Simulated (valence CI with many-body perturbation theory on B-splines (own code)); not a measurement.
## Level structure of No LXXX

Computed by configuration interaction combined with many-body perturbation theory (CI+MBPT): five valence electrons over a frozen Dirac-Fock core [Ar], a basis of 7 s, 7 p, 8 d, 6 f, 4 g, 1 h functions for each j, with the one-electron correlation potential Σ1 (screened to all orders), the two-electron term Σ2, the three-electron term Σ3, Breit, model QED; selected single and double excitations, second order for the rest (own B-spline code, finite nucleus).

The last digits are not significant, and no measured levels were compared; by estimate large intervals hold to a few tenths of a per cent, small ones and those within an open d or f shell to about a per cent. The list stops below the first excitations out of the core. Only levels of the ground parity were solved; by the run's estimate the other parity begins above the list, which can be wrong where configurations are misplaced.

Levels 1 to 10 of 10, with energies above the lowest level, (3d3/2^4 3d5/2) J=5/2. "Leading %" is the weight of the configuration and term that name the level; weights of strongly mixed levels are sums over their largest components and can fall short. In the jj column 3d3/2^4 stands for four electrons in 3d with j = 3/2.

```
No.  Configuration  Term     J  E (Ry)  Leading %               Leading jj  Second component
  1            3d5    2D   5/2   0.000         29    3d3/2^4 3d5/2 (100 %)       21 % 3d5 4P
  2            3d5    6S   5/2  22.330         27  3d3/2^3 3d5/2^2 (100 %)       26 % 3d5 4P
  3            3d5    2H  11/2  23.376         48  3d3/2^3 3d5/2^2 (100 %)       26 % 3d5 4G
  4            3d5    4G   7/2  23.430         29  3d3/2^3 3d5/2^2 (100 %)       27 % 3d5 2F
  5            3d5    4D   3/2  23.789         36  3d3/2^3 3d5/2^2 (100 %)       25 % 3d5 4P
  6            3d5    2G   9/2  24.181         39  3d3/2^3 3d5/2^2 (100 %)       23 % 3d5 4F
  7            3d5    2D   5/2  24.737         43  3d3/2^3 3d5/2^2 (100 %)       22 % 3d5 2F
  8            3d5    2F   7/2  25.162         39  3d3/2^3 3d5/2^2 (100 %)       38 % 3d5 2G
  9            3d5    2S   1/2  25.480         38   3d3/2^3 3d5/2^2 (99 %)       29 % 3d5 4P
 10            3d5    2D   3/2  27.518         68   3d3/2^3 3d5/2^2 (99 %)       14 % 3d5 4F
```

The ionisation energy to 3d4 3P_0 of the next ion comes out as 10662 eV (NIST: 10660 ± 140 eV (theoretical)). All 10 levels together are meant to be complete up to 28.547 Ry.

Cost: the run behind this took 64 s of wall time on one thread of Arm Neoverse V2. The host was shared with other jobs.
